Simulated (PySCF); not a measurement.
Ga(Cl)3(NH3) cation (Cl3GaH3N), SMILES N.[Cl][Ga]([Cl])[Cl] (of its parts, which are bonded in the computed structure), charge +1, multiplicity 2.

Geometry: PBE0-D3(BJ)/def2-SVP. The spin state was assumed, not searched. The isomer is the one that the SMILES or the coordinates give; other isomers of the formula were not compared.

All values below come from PBE0-D3(BJ)/def2-SVP (PySCF 2.14.0).

Frequencies are harmonic and unscaled.

| mode | ν (cm⁻¹) | IR (km/mol) | moving atoms (share of kinetic energy) |
|---|---|---|---|
| 1 | 34 | 0.0 | H 99 % |
| 2 | 86 | 4.8 | Cl 78 %, N 10 %, Ga 9 % |
| 3 | 113 | 14.4 | Cl 62 %, Ga 31 % |
| 4 | 119 | 1.3 | Ga 32 %, N 29 %, Cl 24 %, H 15 % |
| 5 | 127 | 4.2 | N 48 %, H 23 %, Cl 21 %, Ga 8 % |
| 6 | 185 | 7.7 | Cl 83 %, Ga 16 % |
| 7 | 281 | 0.4 | Cl 79 %, Ga 20 % |
| 8 | 368 | 9.9 | Cl 87 %, Ga 8 % |
| 9 | 463 | 14.8 | N 58 %, Ga 21 %, H 14 % |
| 10 | 495 | 50.7 | Cl 52 %, Ga 40 % |
| 11 | 727 | 15.3 | H 85 %, N 14 % |
| 12 | 749 | 74.4 | H 82 %, N 16 % |
| 13 | 1330 | 181.3 | H 84 %, N 16 % |
| 14 | 1611 | 50.3 | H 95 % |
| 15 | 1612 | 30.4 | H 96 % |
| 16 | 3444 | 95.5 | H 98 % |
| 17 | 3553 | 104.9 | H 92 %, N 8 % |
| 18 | 3554 | 123.3 | H 92 %, N 8 % |
